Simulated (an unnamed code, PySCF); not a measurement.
C$_{4}$H$_{8}$NO, doublet, geometry from GFN2-xTB. Base run: PySCF with CASSCF(3,5)/6-31G.

PySCF was given this input:
```python
from pyscf import gto, scf, mcscf
import numpy

mol = gto.Mole()
mol.atom = '''
    C     1.661459   -0.800873    0.236157
    N     0.642068    0.083152    0.108631
    C     0.921150    1.495839    0.216738
    C    -0.641903   -0.378943   -0.121688
    C    -1.715224    0.673570   -0.250577
    O    -0.870366   -1.575634   -0.211966
    H     1.432198   -1.842245    0.152619
    H     2.653635   -0.444373    0.414108
    H     0.365959    1.940778    1.044649
    H     0.651662    2.018091   -0.703193
    H     1.984271    1.638898    0.396844
    H    -1.798889    1.265376    0.659214
    H    -2.659556    0.166385   -0.427372
    H    -1.513724    1.342544   -1.085338
'''
mol.basis = '6-31g'
mol.charge = 0
mol.spin = 1
mol.verbose = 4
mol.build()

mf = scf.ROHF(mol)
mf.kernel()
mc = mcscf.CASSCF(mf, 5, 3)
mc.fix_spin_(ss=0.75)
mc.kernel()
occ = numpy.linalg.eigvalsh(mc.fcisolver.make_rdm1(mc.ci, mc.ncas, mc.nelecas))[::-1]
ss = mc.fcisolver.spin_square(mc.ci, mc.ncas, mc.nelecas)[0]
print('natural occupations', occ.round(4), ' <S^2>', round(ss, 4))
```

Programs used: unnamed code, PySCF; a row that names a program was run with it.

Variants of this job, named by their change:

| change | ΔE vs base (mEh) | natural occupations | <S^2> of the state |
|---|---|---|---|
| base | 0.000 | 1.94 1.00 0.06 0.00 0.00 | 0.75 |
| correction = SC-NEVPT2 | -549.5 | 1.94 1.00 0.06 0.00 0.00 | 0.75 |
| orbitals = fixed (CASCI) | 24.706 | 1.98 1.00 0.02 0.00 0.00 | 0.75 |
| code = unnamed; correction = SC-NEVPT2, all electrons | -549.5 | - | - |
| active space = 9 electrons, 8 orbitals | -77.021 | 2.00 1.98 1.98 1.95 1.00 0.05 0.02 0.02 | 0.75 |
| code = unnamed | 0.031 | - | - |
| state_average = 2 states | ? | - | - |
| active space = 9 electrons, 9 orbitals | ? | ? | 0.75 |
| fix_spin_ = off | 0.000 | 1.94 1.00 0.06 0.00 0.00 | 0.75 |
| conv_tol = 1e-5 | 0.340 | 1.94 1.00 0.06 0.00 0.00 | 0.75 |
| active space = 7 electrons, 8 orbitals | ? | ? | 0.75 |

Problem. What belongs in the gaps?

Solution. 
- state_average = 2 states, ΔE vs base (mEh): 7.245
- active space = 9 electrons, 9 orbitals, ΔE vs base (mEh): -88.235
- active space = 9 electrons, 9 orbitals, natural occupations: 1.98 1.98 1.98 1.95 1.00 0.06 0.02 0.02 0.01
- active space = 7 electrons, 8 orbitals, ΔE vs base (mEh): -60.137
- active space = 7 electrons, 8 orbitals, natural occupations: 1.98 1.98 1.94 1.00 0.06 0.02 0.01 0.00

Active orbitals are taken around the Fermi level unless the row says otherwise; CASSCF can end in different local minima, and two programs can end on different orbitals. State-averaged rows give the lowest state.

Open shells are given as the SCF converged; they aren't shown to be the lowest states, and a large step between rows can be another state.
